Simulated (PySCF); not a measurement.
C₂H₆Cl₂Si₂.
Atom-mapped SMILES: `[Cl:1]/[CH:2]=[CH:3]/[SiH2:4][SiH2:5][Cl:6]` (hydrogens: H7 on C2; H8 on C3; H9, H10 on Si4; H11, H12 on Si5)

Computed with PySCF 2.14.0, PBE0-D3(BJ)/def2-SVP geometry optimisation, gas phase.

Q: Give the optimised bond lengths and angles.

A: 
```tsv
bond	length (Å)
Cl1–C2	1.724
C2=C3	1.335
C3–Si4	1.872
Si4–Si5	2.343
Si5–Cl6	2.077
C2–H7	1.095
C3–H8	1.097
Si4–H9, Si4–H10	1.496
Si5–H11, Si5–H12	1.493
```

Bonds in one row agree within 0.01 Å and their mean is given. A selection of angles:
```tsv
angle	degrees
Cl1–C2–C3	124.1
Cl1–C2–H7	111.8
C3–C2–H7	124.2
C2–C3–Si4	123.1
C2–C3–H8	117.6
Si4–C3–H8	119.3
C3–Si4–Si5	111.0
C3–Si4–H9	110.5
Si5–Si4–H9	108.6
H9–Si4–H10	107.7
Si4–Si5–Cl6	107.1
Si4–Si5–H11	112.1
Cl6–Si5–H11	108.5
Cl6–Si5–H12	108.6
H11–Si5–H12	108.5
```

Torsions: Cl1–C2–C3–Si4 180° (antiperiplanar); C2–C3–Si4–Si5 0° (synperiplanar); C3–Si4–Si5–Cl6 179° (antiperiplanar).

Si4 (SiH2 silicon) is tetrahedral (angles from 107.7° to 111.0°). Of the pairs four or more bonds apart, Si5···H7 is among the closest relative to their van der Waals radii: 3.02 Å, 91 % of the sum of Bondi's values. Si5 (chlorine-bound silicon) is tetrahedral (angles from 107.1° to 112.1°). The 6 heavy atoms lie in one plane (0.006 Å rms).

Point group: Cs (every atom within 0.08 Å of its image). Not checked by PBE0-D3(BJ)/def2-SVP frequencies. The numbers are those of one conformer.

Timing: the PBE0-D3(BJ)/def2-SVP geometry optimisation behind this (12 atoms in its input) took 69 s of wall time on one thread of Arm Neoverse V1, with a peak memory of 0.54 GiB. The host was shared with other jobs.
